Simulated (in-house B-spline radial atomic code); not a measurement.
Successive ionisation energies of lawrencium; each step leads to the configuration of the next row (after the last: [He] 2s2 2p1/2(2)). Dirac energy differences include first-order Breit, QED and recoil terms. NIST's values go from ground level to ground level; the uncertainty of those that are theory runs from under 0.1 % in few-electron ions to several per cent in heavy many-electron ones. Computed with a B-spline radial code for spherical atoms: Dirac-Hartree-Fock, jj configuration that fills j = l - 1/2 first, finite nuclei.

A number in brackets counts the electrons of a j subshell.

```csv
ion,configuration,ionisation energy (eV),tabulated value (eV),computed minus tabulated (eV),highest orbital,largest mean radius (bohr)
Lr87+,[Ne] 3s2 3p1/2(2) 3p3/2(2),13085.2,13090,-5,3p3/2,0.12553
Lr88+,[Ne] 3s2 3p1/2(2) 3p3/2(1),?,?,?,?,?
Lr89+,[Ne] 3s2 3p1/2(2),15346.1,15300,46,3p1/2,0.11605
Lr90+,[Ne] 3s2 3p1/2(1),15575.8,15600,-24,3p1/2,0.11571
Lr91+,[Ne] 3s2,?,?,?,?,?
Lr92+,[Ne] 3s1,?,?,?,?,?
Lr93+,[He] 2s2 2p6,32379.5,32400,-21,2p3/2,0.04821
Lr94+,[He] 2s2 2p1/2(2) 2p3/2(3),32882.3,32900,-18,2p3/2,0.047993
Lr95+,[He] 2s2 2p1/2(2) 2p3/2(2),33388.6,33400,-11,2p3/2,0.047778
Lr96+,[He] 2s2 2p1/2(2) 2p3/2(1),33898.7,33900,-1,2p3/2,0.047564
```

Q: Fill in the row of Lr88+.

A: ionisation energy (eV): 13273.5; tabulated value (eV): 13300; computed minus tabulated (eV): -27; highest orbital: 3p3/2; largest mean radius (bohr): 0.12509.

Q: Fill in the row of Lr91+.

A: ionisation energy (eV): 16035.1; tabulated value (eV): 16000; computed minus tabulated (eV): 35; highest orbital: 3s1/2; largest mean radius (bohr): 0.11537.

Q: Fill in the row of Lr92+.

A: ionisation energy (eV): 16247.9; tabulated value (eV): 16200; computed minus tabulated (eV): 48; highest orbital: 3s1/2; largest mean radius (bohr): 0.11501.

Q: Where is the largest jump?

A: From Lr92+ to Lr93+, by a factor of 1.99 (16248 to 32379 eV); the highest orbital goes from 3s1/2 to 2p3/2.

Cost: 11 timed runs behind this took 0.11 to 0.44 s of wall time each (median 0.22 s), on one thread (processor not recorded).
